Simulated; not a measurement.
Neutral radon inside a hard spherical wall (all orbitals vanish at R), configuration held at [Rn] and not refilled when levels cross. Calculated with a radial shooting solver on a logarithmic mesh with Libxc functionals: scalar-relativistic Kohn-Sham, PBEsol, spin-polarised, spherical densities, point nucleus. Eigenvalues in eV for spin up, with the zero of energy where the potential of the charges vanishes at infinity; a dash marks a level that is unbound or too diffuse for the functional's potential to be trusted. A positive occupied level is held by the wall or, in an anion where self-interaction has pushed it up, behind a barrier. The pressure on the wall is -dE/dV.

\begin{tabular}{lrrrrrrrrr}
R (bohr) & E (hartree) & kinetic (hartree) & e(5p) & e(5d) & e(6s) & e(6p) & e(7s, empty) & e(6d, empty) & pressure (GPa) \\ \hline
free & -23550.5436 & 27026.869 & -127.73 & -46.243 & -21.941 & -7.739 & - & - & 0 \\
20 & -23550.5436 & 27026.869 & -127.73 & -46.243 & -21.941 & -7.739 & - & - & < 0.0001 \\
12 & -23550.5435 & 27026.869 & -127.73 & -46.243 & -21.941 & -7.738 & -0.501 & 1.526 & < 0.0001 \\
7 & -23550.5378 & 27026.922 & -127.47 & -45.994 & -21.725 & -7.534 & 1.704 & 3.580 & 0.407 \\
6 & -23550.5180 & 27027.071 & -126.92 & -45.452 & -21.272 & -7.081 & 4.043 & 5.104 & 2.48 \\
5 & -23550.4278 & 27027.641 & -125.28 & -43.859 & -19.974 & -5.676 & 9.638 & 8.413 & 16.6 \\
4 & -23549.9875 & 27029.966 & -120.62 & -39.396 & -16.282 & -1.184 & 24.922 & 16.906 & 131 \\
3.5 & -23549.2706 & 27033.324 & -115.72 & -34.787 & -12.093 & 4.298 & 42.066 & 26.264 & 413 \\
2 & -23526.1410 & 27122.301 & -59.677 & 19.741 & 68.216 & 108.30 & 293.89 & 169.00 & 34200 \\
1.5 & -23459.8173 & 27339.021 & 19.893 & 110.89 & 253.14 & 325.67 & 720.78 & 418.84 & 273000 \\
\end{tabular}

Time and hardware: 10 timed runs behind this took 0.39 to 0.46 s of wall time each (median 0.42 s), on one thread (processor not recorded).
